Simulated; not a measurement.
Stretching the C4–H5 bond in CH5Bi (SMILES [CH3][BiH2]) (multiplicity 1 held, fragments rigid). Energies count from the point at 1.088 Å.
Geometry at that point (charge 0, multiplicity 1):
| atom | x (Å) | y (Å) | z (Å) |
|---|---|---|---|
| Bi | -0.1144 | -0.1388 | 0.1427 |
| H | 0.1011 | -1.4563 | -1.0658 |
| H | -1.6344 | 0.3793 | -0.6723 |
| C | 1.1592 | 1.3240 | -1.0635 |
| H | 0.9950 | 2.3241 | -0.6682 |
| H | 0.8759 | 1.2806 | -2.1106 |
| H | 2.2039 | 1.0455 | -0.9423 |

Restricted levels (R-, RO-) in cc, def2 and unpolarised 6-31G sets keep to the state of the molecule at rest. U- levels take the lowest unrestricted solution at each point, which mixes spins at long bonds. Active spaces are followed from a long bond inwards. Of the coupled-cluster curves, these end over 12 kcal/mol above U-CCSD(T), on another limit or by the restricted method's failure: R-CCSD/def2-TZVPP. Curves can end on different states.

Correlated levels freeze the cores. Filled d and f shells under p-block atoms count as core.

Codes used: the program. Values without a source in brackets are computed. In def2 rows elements past Kr take small-core potentials, without spin–orbit coupling.

Energies in kcal/mol.

| R (Å) | R-B3LYP/def2-TZVPP | R-CCSD/def2-TZVPP | U-CCSD(T)/def2-TZVPP | SC-NEVPT2 on CASSCF(2,2)/def2-TZVPP | FIC-MRCISD+Q on CASSCF(2,2)/def2-TZVPP |
|---|---|---|---|---|---|
| 0.870 | 28.5 | 29.0 | 29.3 | 29.9 | 29.2 |
| 0.979 | 5.6 | 5.7 | 5.8 | 6.2 | 5.8 |
| 1.088 | 0.0 | 0.0 | 0.0 | 0.0 | 0.0 |
| 1.197 | 3.8 | 3.8 | 3.7 | 3.3 | 3.7 |
| 1.305 | 12.4 | 12.6 | 12.3 | 11.6 | 12.3 |
| 1.469 | 29.2 | 29.6 | 28.9 | 28.0 | 29.0 |
| 1.632 | 46.9 | 47.3 | 46.2 | 45.1 | 46.2 |
| 1.904 | 73.8 | 73.7 | 72.6 | 70.2 | 71.3 |
| 2.176 | 95.8 | 94.1 | 92.7 | 88.7 | 89.7 |
| 2.502 | 116.0 | 110.7 | 107.7 | 102.4 | 103.2 |
| 2.937 | 134.5 | 122.8 | 114.1 | 110.6 | 111.3 |
| 3.481 | 148.5 | 128.9 | 115.5 | 113.7 | 114.4 |

Doubts at one or more of the structures used: a restricted determinant that unrestricted orbitals would lower (R-B3LYP/def2-TZVPP, R-CCSD/def2-TZVPP); other coupled-cluster roots lie near (R-CCSD/def2-TZVPP); T1 above 0.05 (R-CCSD/def2-TZVPP, U-CCSD(T)/def2-TZVPP); a spin-contaminated determinant (U-CCSD(T)/def2-TZVPP).
